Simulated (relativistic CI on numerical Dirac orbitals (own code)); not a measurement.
Radial Dirac CI calculation of Bi II.

Command:

```sh
python run_levels.py task.json out
```

Input:

```
atom Bi  Z=83  charge=1  electrons=82
nucleus A=209  rms_radius_fm=552.1100
hamiltonian dirac-coulomb  breit=on  qed=on  c_scale=1
orbitals kli  potential=per-configuration
slater_scale 1
correlation none
mixing on
grid step=0.0125 r_max=161.8
scf mixing=0.4 start=green max_iterations=77 tolerance=2e-08 node_fill=0.05
configurations
  [Xe] 4f14 5d10 6s2 6p2
  [Xe] 4f14 5d10 6s2 6p 6d
  [Xe] 4f14 5d10 6s 6p3
  [Xe] 4f14 5d10 6s2 6p 7s
  [Xe] 4f14 5d10 6s2 6d2
end
```

Output:

```
SCF 1: [Xe] 4f14 5d10 6s2 6p2
 iter      energy (Ha)   residual   last orbital (Ha)
    1    -18552.651245   2.44e+00     -0.89647
    2    -18570.871144   5.00e-01     -0.59214
    3    -18571.840795   1.42e-01     -0.55012
    4    -18571.915449   8.26e-02     -0.58167
    5    -18571.918357   6.47e-03     -0.57464
    6    -18571.918245   2.62e-03     -0.57391
    7    -18571.918653   1.18e-03     -0.57461
    8    -18571.918577   4.76e-04     -0.57453
    9    -18571.918528   2.97e-06     -0.57446
   10    -18571.918528   5.21e-07     -0.57446
   11    -18571.918528   1.53e-07     -0.57446
   12    -18571.918528   1.17e-09     -0.57446
SCF 2: [Xe] 4f14 5d10 6s2 6p 6d
 iter      energy (Ha)   residual   last orbital (Ha)
    1    -18552.724329   2.42e+00     -0.32912
    2    -18570.521079   4.98e-01     -0.24065
    3    -18571.496765   1.43e-01     -0.23155
    4    -18571.567777   8.30e-02     -0.24070
    5    -18571.572747   1.51e-02     -0.23805
    6    -18571.571854   2.45e-03     -0.23671
    7    -18571.572143   1.13e-04     -0.23693
    8    -18571.572169   1.19e-04     -0.23694
    9    -18571.572156   2.80e-05     -0.23694
   10    -18571.572158   7.91e-07     -0.23694
   11    -18571.572158   4.80e-07     -0.23694
   12    -18571.572158   6.31e-09     -0.23694
SCF 3: [Xe] 4f14 5d10 6s 6p3
 iter      energy (Ha)   residual   last orbital (Ha)
    1    -18552.456591   2.46e+00     -0.89647
    2    -18570.756313   4.97e-01     -0.57969
    3    -18571.707844   1.43e-01     -0.53436
    4    -18571.784184   8.32e-02     -0.56450
    5    -18571.786643   8.33e-03     -0.55685
    6    -18571.786211   3.19e-03     -0.55532
    7    -18571.786721   1.17e-03     -0.55620
    8    -18571.786617   2.60e-04     -0.55606
    9    -18571.786590   5.26e-06     -0.55603
   10    -18571.786589   3.15e-07     -0.55603
   11    -18571.786589   8.92e-08     -0.55603
   12    -18571.786589   1.38e-09     -0.55603
SCF 4: [Xe] 4f14 5d10 6s2 6p 7s
 iter      energy (Ha)   residual   last orbital (Ha)
    1    -18552.930005   2.40e+00     -0.29862
    2    -18570.508306   5.04e-01     -0.25500
    3    -18571.506203   1.41e-01     -0.24503
    4    -18571.577709   8.02e-02     -0.24754
    5    -18571.581115   8.21e-03     -0.24606
    6    -18571.580828   6.14e-04     -0.24550
    7    -18571.580961   3.39e-04     -0.24553
    8    -18571.580947   6.90e-05     -0.24551
    9    -18571.580940   1.12e-05     -0.24551
   10    -18571.580941   9.24e-07     -0.24551
   11    -18571.580941   2.23e-07     -0.24551
   12    -18571.580941   2.88e-09     -0.24551
SCF 5: [Xe] 4f14 5d10 6s2 6d2
 iter      energy (Ha)   residual   last orbital (Ha)
    1    -18552.733147   2.37e+00     -0.32912
    2    -18570.108640   4.97e-01     -0.24991
    3    -18571.100511   1.45e-01     -0.25128
    4    -18571.173122   6.74e-02     -0.26924
    5    -18571.175354   8.29e-03     -0.26564
    6    -18571.174514   9.17e-04     -0.26405
    7    -18571.174772   8.58e-04     -0.26423
    8    -18571.174706   6.89e-05     -0.26418
    9    -18571.174698   3.36e-05     -0.26418
   10    -18571.174701   1.36e-06     -0.26418
   11    -18571.174701   4.70e-07     -0.26418
   12    -18571.174701   4.87e-09     -0.26418
orbital energies (Ha): 5s -4.1741  5p1/2 -4.4322  5p3/2 -3.8905  5d3/2 -1.6692  5d5/2 -1.5513  6s -0.7105  6p1/2 -0.6261  6p3/2 -0.5745
configuration averages (Ha): Dirac-Coulomb, Breit, QED
  6s2 6p2                     -18571.918528   16.907941    4.933568
  6s2 6p 6d                   -18571.572158   16.907316    4.933483
  6s 6p3                      -18571.786589   16.908430    4.933432
  6s2 6p 7s                   -18571.580941   16.907381    4.933561
  6s2 6d2                     -18571.174701   16.906558    4.933370
levels: no., configuration, term, J, E (cm-1), weight
   1 6s2 6p2                3P   0                0.0  0.91
   2 6s 6p3                 5S*  2             3600.0  0.96
   3 6s2 6p2                3P   1             6543.2  1.00
   4 6s2 6p2                3P   2            10785.4  0.73
   5 6s2 6p2                1D   2            22440.2  0.73
   6 6s 6p3                 3D*  1            29486.7  0.82
   7 6s 6p3                 3D*  2            29720.8  0.79
   8 6s 6p3                 3D*  3            32719.1  0.95
   9 6s2 6p2                1S   0            34797.9  0.90
  10 6s 6p3                 3P*  0            42544.1  0.96
  11 6s 6p3                 3P*  1            43830.7  0.84
  12 6s 6p3                 3P*  2            45497.6  0.71
  13 6s 6p3                 1D*  2            62738.5  0.66
  14 6s 6p3                 3S*  1            69089.9  0.60
lowest total energy -18550.146362 Ha
end: converged
```

Against the reference input this run has: nuclear radius 552.11 fm. The reference run ends at -21521.784149 Ha with Breit and QED terms. The iteration limit was 77 against 150. With a changed speed of light or nuclear radius the levels are not those of the real ion, and the QED model is not rescaled. This setting is bad on purpose; its numbers may not be properties of the ion.

With so few configurations and no correlation, terms lie too far apart (by 10 to 50 % or more near neutrality), their order can be wrong, and levels of other configurations are missing.

Run time about 0.71 s of CPU on one thread of Neoverse-V1 (shared host).
